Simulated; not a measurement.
The same ligand exchange along the group B, Al, Ga, In.

Computed with an electronic-structure code on PBE0-D4/def2-TZVP structures; ΔE is electronic, products minus reactants. CBS: MP2 limit from def2 TZ/QZ plus the TZ coupled-cluster correction, frozen cores. This one scheme is used for every species. DFT in def2-TZVPP. def2 core potentials past Kr. For Ga, In, Se outer-core shells are correlated without core-valence functions, which leaves a few kJ/mol of doubt a bond. Scalar relativity is left out up to krypton. One conformer a species, not always the lowest.

| reaction | ωB97X-V (kcal/mol) | CCSD/CBS(def2) (kcal/mol) | B2PLYP (kcal/mol) |
| --- | --- | --- | --- |
| `C[Se]BF` + PH₃ → `C[Se]P` + `BF` | 13.7 | 13.4 | 13.8 |
| `C[Se][AlH][F]` + PH₃ → `C[Se]P` + `[F][AlH2]` | 23.1 | 23.9 | 23.4 |
| `C[Se][GaH][F]` + PH₃ → `C[Se]P` + `[F][GaH2]` | 20.8 | 21.9 | 21.5 |
| `C[Se][InH][F]` + PH₃ → `C[Se]P` + `[F][InH2]` | 21.1 | 22.9 | 22.3 |

Give the CCSD(T)/CBS values in the same order. (Best estimate.)

Computed: 13.7, 23.8, 21.8, 23.0 kcal/mol.

Largest T1 diagnostic: 0.016, for `[F][InH2]`.

Wall-clock times of runs on species here (4 to 8 atoms): PBE0-D4/def2-TZVPP single point (10 runs), 0.3 to 3.8 s each; PBE0-D4/def2-TZVP vibrational analysis (10 runs), 2.1 s to 2.2 min each. They ran on 2 to 4 threads of Arm Neoverse V1 or Arm Neoverse V2 (where recorded). Some hosts were shared, so the times are rough. The program was a development build.
